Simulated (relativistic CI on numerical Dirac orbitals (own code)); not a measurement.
# Hyperfine structure of Pa⁶⁵⁺, mass number 231

Method of calculation: Dirac-Coulomb-Breit CI, separate exchange-only KLI orbitals for each configuration, QED by a radiative potential, unscaled Slater integrals (own radial code, finite nucleus).

CI space (outside the closed core [Ne]): 3s²3p⁶3d⁸, 3s²3p⁵3d⁹, 3s²3p⁴3d¹⁰, 3s3p⁶3d⁹, 3p⁶3d¹⁰, 3s3p⁵3d¹⁰, 3s²3p⁶3d⁷4s, 3s²3p⁶3d⁷4p, 3s²3p⁴3d⁹4s, 3s²3p⁶3d⁷4d, 3s²3p⁴3d⁹4p, 3s²3p⁵3d⁸4s, 3s²3p⁶3d⁷4f, 3s²3p⁴3d⁹4d, 3s²3p⁵3d⁸4p, 3s3p⁵3d⁹4s. Levels of other configurations are missing.

Nuclear spin I = 3/2, μ = 1.99 μN, Q = -1.72 b (tables of Stone and Pyykkö). The electronic factors are computed for point nuclear moments, without core polarisation or the Bohr-Weisskopf and QED corrections.

```
         Level  E (10³ cm⁻¹)  A (GHz)  B (GHz)
 3s²3p⁶3d⁸ ³F4           0.0    106.5      214
 3s²3p⁶3d⁸ ³F3        1442.7    159.6     93.9
 3s²3p⁶3d⁸ ³P2        1545.6    123.1    -95.5
 3s²3p⁶3d⁸ ¹G4        1592.9    175.4      569
 3s²3p⁶3d⁸ ³P1        1605.9   -27.88      107
 3s²3p⁶3d⁸ ³F2        2960.8    285.8    -8.21
3s²3p⁵3d⁹ ³F°4        5324.6    270.3     1760
3s²3p⁵3d⁹ ¹D°2        5431.0    149.5     -971
```

Levels with J = 0, under 50 % of one LS term, or S terms without an open s electron are left out. Small factors come from cancelling terms and can be off by tens of per cent or more.

At this charge energies of transitions that change n are usually good to better than 1 %, and those within a shell (Δn = 0) to a few per cent.

**Question.** Give the hyperfine levels of 3s²3p⁶3d⁸ ³F4 relative to its centre of gravity.

**Answer.** With K = F(F + 1) − I(I + 1) − J(J + 1), E = AK/2 + B[¾K(K + 1) − I(I + 1)J(J + 1)]/[2I(2I − 1)J(2J − 1)]: F = 5/2: -693.7, F = 7/2: -468.2, F = 9/2: -40.51, F = 11/2: 692.7 GHz.

LS names give the leading component of a level, which can be under half, so a name can repeat, a term be missing and a line seem to break the LS rules.

The run behind this took 1.7 s of wall time on one thread (processor not recorded).
